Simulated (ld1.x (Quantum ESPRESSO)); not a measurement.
# Pseudopotential generation for astatine: TM, PBE, scalar-relativistic.

```
Element                 : At
Generator               : ld1.x (Quantum ESPRESSO) 7.5
Type                    : norm-conserving Troullier–Martins (Kleinman–Bylander form)
Functional              : PBE
Relativity              : scalar-relativistic
Frozen core             : [Xe] 4f14 5d10
Valence charge          : 7
Reference configuration : 6s2 6p3.5 (charge +1.5)
Partial waves           : 6p (bound): rc 1.96 bohr; 6d channel at -0.1 Ry: rc 2.14 bohr; 6s (bound): rc 1.28 bohr
Local potential         : the s channel
Core correction         : Bessel-smoothed model core inside 0.70 bohr
```

* Cutoffs needed: 140 Ry and 230 Ry (the cutoffs (Ry, on a coarse ladder) from which the occupation-weighted sum of valence levels, in a spherical-Bessel basis at the reference potential, stays within 10 and 1 mRy of its value at 400 Ry)
* Ghost test: ghost state, extra bound levels that the all-electron valence spectrum of the same l lacks: d at -348.6 eV; a true bound ghost makes a file unfit for plane-wave use (spherical-Bessel basis up to 400 Ry, 20 bohr box)
* Largest excitation error: -164 meV (all-electron minus pseudo) for 6s2 6p1, out of 7 test configurations

The run behind this took 2.1 s of wall time on one thread (processor not recorded).
